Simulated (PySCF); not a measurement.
# Basis and Hamiltonian dependence of the excitation energy of Po⁺

Po⁺ [Xe] 4f14 5d10 6s2 6p3 (4S) → Po⁺ [Xe] 4f14 5d10 6s1 6p3 6d1 (6D). All values are computed (PySCF 2.14, energy differences of UHF-based or UKS calculations, no spin-orbit coupling). Values in eV.

```tsv
basis	Hamiltonian	functions	UHF	r2SCAN	PBE0	MP2 (valence)	CCSD(T) (valence)
aug-cc-pVTZ-PP with ECP60MDF	ECP	55	17.958	20.004	19.988	18.818	18.958
def2-TZVPPD with the def2 core potential (60 electrons)	ECP	59	17.975	20.024	19.997	18.893	19.059
aug-cc-pVTZ-DK3	spin-free X2C	84	17.983	20.011	19.972	18.841	18.980
aug-cc-pVQZ-PP with ECP60MDF	ECP	92	17.942	19.999	19.980	18.902	19.016
aug-cc-pwCVTZ-PP with ECP60MDF	ECP	96	17.952	20.011	19.994	18.894	19.024
aug-cc-pVQZ-DK3	spin-free X2C	118	17.955	n/a	n/a	18.896	19.011
```

Frozen in the all-electron rows: valence: [Xe] 4f14 5d10; with a core potential, the same shells as far as they lie outside it.

Spin-orbit coupling is strong in these open shells (close to jj coupling), so the scalar numbers refer to model states. The upper state lies above the first ionisation limit.
